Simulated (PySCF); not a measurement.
# Core binding energy against partial charge

Species: C₄H₉FOSi.
Atom-mapped SMILES: `[F:1][CH2:2][Si@@H:3]1[CH2:4][CH2:5][CH2:6][O:7]1`

Geometry (PBE0-D3(BJ)/def2-SVP, Å), atoms numbered from 1 in this order:
```
atom  x, y, z in Å
F1     2.972   -0.485    0.693
C2     2.253   -0.376   -0.485
Si3    0.765    0.759   -0.192
C4    -0.623   -0.013    0.821
C5    -1.532   -0.533   -0.305
C6    -1.457    0.464   -1.465
O7    -0.115    0.886   -1.622
H8     1.924   -1.381   -0.803
H9     2.913    0.015   -1.279
H10    1.257    2.079    0.295
H11   -0.306   -0.802    1.518
H12   -1.130    0.767    1.413
H13   -2.573   -0.683    0.022
H14   -1.163   -1.513   -0.654
H15   -2.103    1.340   -1.261
H16   -1.803    0.015   -2.410
```

Binding energies: PySCF 2.14.0, delta-SCF UKS SCAN, pcX-2 on the ionised atom, pcseg-1 elsewhere, spin-free X2C. Charges: PBE0/pcSseg-1 ground-state density, for the ionised atom.

```
atom                  environment  C 1s (eV)  Mulliken (e)  IAO (e)  Hirshfeld (e)  ESP (e)
  C4  sp3 carbon bound to silicon     290.28        -0.555   -0.563         -0.164   -0.341
  C5              ring CH2 carbon     290.93        -0.306   -0.267         -0.073   +0.009
  C6   sp3 carbon bound to oxygen     292.20        +0.089   -0.047         +0.004   +0.101
  C2               sp3 C–F carbon     292.40        -0.151   -0.261         -0.070   -0.095
```

Problem. How well does each charge scheme correlate with the binding energies over these sites?

Solution. Mulliken: r = 0.89, slope 3.3 eV per e; IAO: r = 0.80, slope 3.8 eV per e; Hirshfeld: r = 0.79, slope 11.7 eV per e; ESP: r = 0.65, slope 3.5 eV per e. Mulliken charges have the highest r, on only 4 points.

Problem. The point-charge model writes a binding energy as kq + V + constant, with V the potential of the other atoms' charges at the site. What does it give with the ESP charges?

Solution. V = Σ 14.40 eV Å × q/r over all other atoms: +4.97 eV at C4, +0.03 eV at C5, -1.68 eV at C6, +2.13 eV at C2. Fitting binding energy − V to q gives k = 18.4 eV per e and leaves an rms residual of 0.52 eV, against 0.67 eV for the fit on q alone. The model has no term for differences in relaxation between sites.

One conformer (not necessarily the lowest) at the PBE0-D3(BJ)/def2-SVP geometry, without solvent, vibrations or thermal averaging.

Cost: of two timed runs behind this (inputs of 16 atoms), the shorter needed 46 s of wall time and the longer 2 min, on one thread of AMD EPYC 7R43. Among them: PBE0/pcSseg-1 NMR shielding, 46 s. The hosts were shared, so the times are rough.
